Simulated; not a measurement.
Reaction (ligand exchange at a B–N bond): `FBN[CH2][SnH3]` + `CCO` → `CCOBF` + `N[CH2][SnH3]`

Isolated molecules relaxed with PBE0-D4/def2-TZVP; ΔE leaves out vibrations. CCSD(T)/CBS is the MP2 limit (def2-TZVPP, def2-QZVPP) plus CCSD(T) − MP2 in def2-TZVPP, frozen cores. Functionals use def2-TZVPP. B3LYP here is the variant with VWN-RPA as its local correlation; programs differ in this. def2 core potentials past Kr. For Sn outer-core shells are correlated without core-valence functions, which leaves a few kJ/mol of doubt a bond. Each species was taken in one conformer, which may not be the lowest.

Task: Is it downhill or uphill in electronic energy at CCSD(T)/CBS, and by how much? (Best estimate.)

Result: Computed: Downhill: ΔE = -0.12 eV.

Task: What do these levels give: B3LYP-D4, ωB97X-V, MP2/def2-SVP, HF/def2-TZVPP, MP2/def2-QZVPP, HF/CBS(def2)? (An estimate is asked.)

Result: Computed: B3LYP-D4 -0.11, ωB97X-V -0.14, MP2/def2-SVP -0.16, HF/def2-TZVPP -0.22, MP2/def2-QZVPP -0.12, HF/CBS(def2) -0.23 eV.

Task: What do rigid-rotor, harmonic-oscillator terms from PBE0-D4/def2-TZVP frequencies (298.15 K, 1 bar) make of the CCSD(T)/CBS value? (Best estimate.)

Result: The calculation gave: ΔZPE = 0.00 eV, ΔH = -0.12 eV, ΔS = 1 J/(mol·K), ΔG = -0.13 eV. Modes under 50 cm⁻¹ make the entropy rough.

Largest T1 diagnostic among the species: 0.013.

In def2-TZVPP, CCSD(T) changes the Hartree–Fock value by +0.09 eV (the triples alone add +0.01 eV) and MP2 changes it by +0.10 eV. From BLYP to BHLYP (50 % exact exchange), in def2-TZVPP and without D4, ΔE moves by −0.03 eV. Leaving LDA and LC-ωPBE aside and taking each functional with its dispersion term where it has one, the values, not all of them listed here, spread over 0.10 eV, from B97M-V to revPBE-D4.

Wall-clock times of runs on species here (9 to 12 atoms): revPBE-D4/def2-TZVPP single point (4 runs), 1.7 to 2.5 s each; PBE0-D4/def2-TZVPP single point (4 runs), 2.1 to 6.5 s each; B3LYP-D4/def2-TZVPP single point (4 runs), 2.5 to 10 s each; B97M-V/def2-TZVPP single point (4 runs), 5.5 to 13 s each; PBE0-D4/def2-TZVP relaxation (4 runs), 14 to 98 s each; PBE0-D4/def2-TZVP vibrational analysis (4 runs), 63 s to 3.5 min each. They ran on 2 to 4 threads of Arm Neoverse N1 or Arm Neoverse V2 (where recorded). Some hosts were shared with other jobs. The program was a development build.
